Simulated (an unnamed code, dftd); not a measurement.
Species: C$_{4}$H$_{8}$, charge 0, singlet. C4H8 (SMILES C/C=C/C).
B3LYP-D3(BJ)/def2-TZVP minimum from the unnamed code:
```
C
C 1 1.3282
H 1 1.0882 2 118.55
H 2 1.0882 1 118.55 3 180.00
C 1 1.4963 3 116.22 2 180.00
H 5 1.0911 1 111.39 3 -180.00
H 5 1.0941 6 108.10 1 122.47
H 5 1.0941 6 108.10 7 115.06
C 2 1.4963 4 116.22 1 -180.00
H 9 1.0911 2 111.39 4 180.00
H 9 1.0941 10 108.10 2 -122.47
H 9 1.0941 10 108.10 11 -115.06
```
Charge 0, spin multiplicity 1.

Property: enthalpy of formation at 298 K (by atomisation, with harmonic B3LYP-D3(BJ) thermal terms and the atoms' measured values of the G2/97 table; no spin-orbit terms), in kJ/mol. UHF or UKS for unpaired electrons; spin-orbit terms are left out. Correlated methods leave the cores frozen. Rows without X2C or -DK are non-relativistic. CBS(X,Y): correlation extrapolated as X^-3, Hartree-Fock from the larger set. A bracket is a step between two methods taken in the basis named. Functionals run without relativity, which enters their misses. Double hybrids freeze cores in their MP2 part. 'core' is core correlation in cc-pwCVTZ, 'X2C' scalar relativity in cc-pVTZ-DK, both at CCSD(T). Where a partner has so few electrons that a lower coupled-cluster level is exact, that level stands in.

Measured: -2.7 kcal/mol, -11.2 kJ/mol (Active Thermochemical Tables 1.112 (ions: stationary electron), as tabulated in the package chemicals); atomic spin-orbit terms, which the calculations lack, would raise the computed values.

| level | program | enthalpy of formation at 298 K (kJ/mol) | error against that value |
|---|---|---|---|
| PBE/def2-TZVPD | unnamed code | -78.5 | -67.3 |
| r2SCAN-D3(BJ)/def2-TZVPD | unnamed code + dftd3 | -12.2 | -1.0 |
| r2SCAN-D4/def2-TZVPD | unnamed code + dftd4 | -11.3 | -0.1 |
| r2SCAN/def2-TZVPD | unnamed code | -6.8 | 4.4 |
| CAM-B3LYP/def2-TZVPD | unnamed code | -11.4 | -0.2 |
| B2PLYP-D3(BJ)/def2-TZVPD | unnamed code + dftd3 | 33.7 | 44.9 |
| B2PLYP/def2-TZVPD | unnamed code | 48.0 | 59.2 |
| B2GP-PLYP-D4/def2-TZVPD | unnamed code + dftd4 | 51.0 | 62.2 |
| MP2/cc-pVDZ | unnamed code | 275.3 | 286.5 |
| MP2/cc-pVTZ | unnamed code | 57.8 | 69.0 |
| CCSD(T)/cc-pVQZ | unnamed code | 40.1 | 51.3 |
| CCSDT(Q)/cc-pVDZ | unnamed code | 310.3 | 321.5 |
| CCSD(T)/CBS(cc-pVTZ,cc-pVQZ) + [CCSDT(Q) - CCSD(T)]/cc-pVDZ + core + X2C | unnamed code | -17.0 | -5.8 |
